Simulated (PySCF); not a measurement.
This PySCF input asks for the NMR shieldings of SMILES FC(c1nnc(C#C)s1)(F)F, C5HF3N2S; the geometry comes from GFN2-xTB.

```python
import basis_set_exchange as bse
import numpy as np
from pyscf import gto, dft
from pyscf.prop import nmr

atoms = """
C     3.708320   -0.164160    0.979614
C     2.532392   -0.253366    0.747791
C     1.167310   -0.312737    0.458796
N     0.384253   -1.304863    0.738904
N    -0.856413   -1.128877    0.369988
C    -1.071757    0.004228   -0.207436
C    -2.403775    0.442805   -0.720076
F    -3.353020   -0.465446   -0.518702
F    -2.368256    0.695085   -2.039537
F    -2.810683    1.580762   -0.132381
S     0.338299    1.016646   -0.352225
H     4.734529   -0.110763    1.193368
"""
names = dict.fromkeys(["C", "N", "F", "S", "H"], "pcSseg-1")
basis = {el: gto.basis.parse(bse.get_basis(n, elements=[el], fmt="nwchem")) for el, n in names.items()}
mol = gto.M(atom=atoms, basis=basis, charge=0, verbose=0)
mf = dft.RKS(mol, xc="PBE0")
mf.grids.level = 2
mf.grids.alignment = dft.numint.BLKSIZE   # the property module wants whole blocks of grid points
mf.conv_tol = 1e-9
mf.kernel()

calc = nmr.RKS(mf)   # GIAO
C = mf.mo_coeff
Co = C[:, mf.mo_occ > 0]
resp = mf.gen_response(singlet=True, hermi=2)
def vind(x):   # induced exchange potential for any number of trial vectors
    d = np.einsum("pi,xij,qj->xpq", C, 2 * x.reshape(-1, C.shape[1], Co.shape[1]), Co, optimize=True)
    return np.einsum("xpq,pi,qj->xij", resp(d - d.transpose(0, 2, 1)), C, Co, optimize=True).ravel()
mo1, _ = nmr.rhf.solve_mo1(calc, with_cphf=vind)
sigma = calc.kernel(mo1)
for i, s in enumerate(sigma):   # ppm
    print("%2d %-2s %9.2f" % (i, mol.atom_pure_symbol(i), np.trace(s) / 3))
```

Problem. Give the expected output.

Solution. 
```
 0 C      84.36
 1 C     109.14
 2 C      30.39
 3 N    -148.82
 4 N    -147.08
 5 C      24.42
 6 C      57.84
 7 F     261.74
 8 F     230.31
 9 F     230.30
10 S     160.52
11 H      28.01
```

These numbers come from an equivalent density-fitted implementation of the same equations, which agrees with the script to about 0.01 ppm for H and up to a few tenths of a ppm for heavy atoms, so last digits may differ.

Problem. Turn these shieldings into chemical shifts. Chemical shifts δ = σref − σ; TMS for ¹³C (σ = 186.93 ppm) and ¹H (σ = 31.72 ppm); ¹⁵N (σ = 267.73 ppm) vs NH3; CFCl3 for ¹⁹F (σ = 170.95 ppm); CS2 for ³³S (σ = 503.73 ppm), all at this level.

Solution. Averaging equivalent atoms: C 5: 162.5; C 2: 156.5; C 6: 129.1; C 0: 102.6; C 1: 77.8; N 3: 416.5; N 4: 414.8; F 7/8/9: -69.8; S 10: 343; H 11: 3.71 ppm. Unscaled 19F shifts against computed CFCl3 carry errors that often reach 10 to 50 ppm. Experimental scales use liquid or dissolved standards, which lie at an offset from isolated NH3 (liquid NH3: subtract about 20 ppm). Unscaled 15N shifts of sp2 nitrogen come out 20 to 40 ppm too high even then.

Size and cost of the density-fitted run: 199 basis functions, 53 s wall time on 1 thread of an Arm Neoverse N1, shared host; peak memory 0.86 GiB.
